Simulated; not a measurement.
**Question.** Predict a relaxed structure of trans-Co(H2O)2(tfac)2 (C₁₀H₁₂CoF₆O₆), charge 0, quartet, at PBE-D4/def2-SVP.

**Answer.** 
Cartesian coordinates in Å:
```
C 1.2125 -1.0574 2.4689
C 2.4486 -1.1860 3.3306
C -0.0669 -1.3077 3.0428
C -1.2643 -1.2395 2.3167
C -2.5818 -1.6202 3.0182
C -1.2145 1.0541 -2.4707
C -2.4495 1.1820 -3.3341
C 0.0654 1.3070 -3.0428
C 1.2619 1.2415 -2.3151
C 2.5799 1.6227 -3.0154
Co -0.0025 0.0008 0.0003
F -3.4655 -0.6033 2.9418
F -2.4181 -1.9271 4.3258
F -3.1360 -2.6954 2.4118
F 2.4166 1.9357 -4.3216
F 3.4616 0.6038 -2.9437
F 3.1364 2.6942 -2.4045
O 0.1150 -1.8922 -1.1047
O -0.1088 1.8942 1.1053
O 1.4017 -0.7241 1.2520
O -1.4248 -0.9184 1.0918
O -1.4051 0.7231 -1.2536
O 1.4216 0.9207 -1.0899
H -0.6559 -2.3142 -0.6716
H 0.8835 -2.2895 -0.6469
H -0.8742 2.3017 0.6514
H 0.6655 2.3071 0.6692
H 2.8604 -0.1712 3.5210
H 3.2310 -1.7448 2.7787
H 2.2496 -1.6740 4.3030
H -0.1190 -1.6079 4.0963
H -3.2334 1.7396 -2.7830
H -2.8600 0.1669 -3.5261
H -2.2494 1.6709 -4.3059
H 0.1185 1.6073 -4.0962
```
Point group Ci (tolerance 0.1 Å). The metal has 6 neighbours: O 2.20 Å, O 2.19 Å, O 2.02 Å, O 2.01 Å, O 2.02 Å, O 2.02 Å. This is one stationary point.

Another isomer (quartet) lies 0.05 eV lower at PBE0-D4/def2-TZVP; other spin states weren't run for this one.

The PBE-D4/def2-SVP relaxation behind this (35 atoms in its input) needed 2.6 min (wall time) on one NVIDIA H100 GPU, with 4 threads of AMD EPYC 7R13. Launch command: `dft run in.yaml --threads 4 --pin off --events-out ev --progress --plain --max-ram 46080MiB --backend cuda --devices 0, --max-vram 37GiB`. The host and GPU were shared with other jobs. The program was a development build.
